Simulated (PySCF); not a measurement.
Here is a job for PySCF.
```python
from pyscf import gto, scf, dft

mol = gto.M(
    atom='''
B     0.00001517    0.00050308    0.00048316
C     1.52145198   -0.15595171   -0.38662365
H     1.82904575   -1.20046126   -0.35477740
H     2.14712074    0.35585342    0.34461635
H     1.77781297    0.23683704   -1.36760436
C    -0.53768186   -0.61346809    1.35067597
H    -1.29708025   -1.36739587    1.14374049
H    -1.03532575    0.14511474    1.95369077
H     0.22672231   -1.07958905    1.96769006
C    -0.98375540    0.76961365   -0.96382124
H    -2.00235795    0.85335196   -0.59275671
H    -1.02634600    0.27579993   -1.93437105
H    -0.61975612    1.77681058   -1.16403056
''',
    basis='sto-3g',
    verbose=4,
    max_memory=1800,
)

mf = dft.RKS(mol)
mf.xc = 'r2scan'
mf = mf.density_fit(auxbasis='def2-universal-jkfit')
mf.kernel()
```

What does this run give for the dipole moment, number of basis functions, total energy, HOMO-LUMO gap, Mulliken (on the basis functions themselves) charges in atom order, nuclear repulsion energy?


The dipole moment is 0.01 D. The number of basis functions is 29, the total energy is -142.795113 Ha and the HOMO-LUMO gap is 7.74 eV. The Mulliken (on the basis functions themselves) charges in atom order is B1 0.36, C2 -0.35, H3 0.08, H4 0.08, H5 0.07, C6 -0.35, H7 0.08, H8 0.08, H9 0.07, C10 -0.35, H11 0.07, H12 0.08, H13 0.08 and the nuclear repulsion energy comes out as 112.5434 Eh.
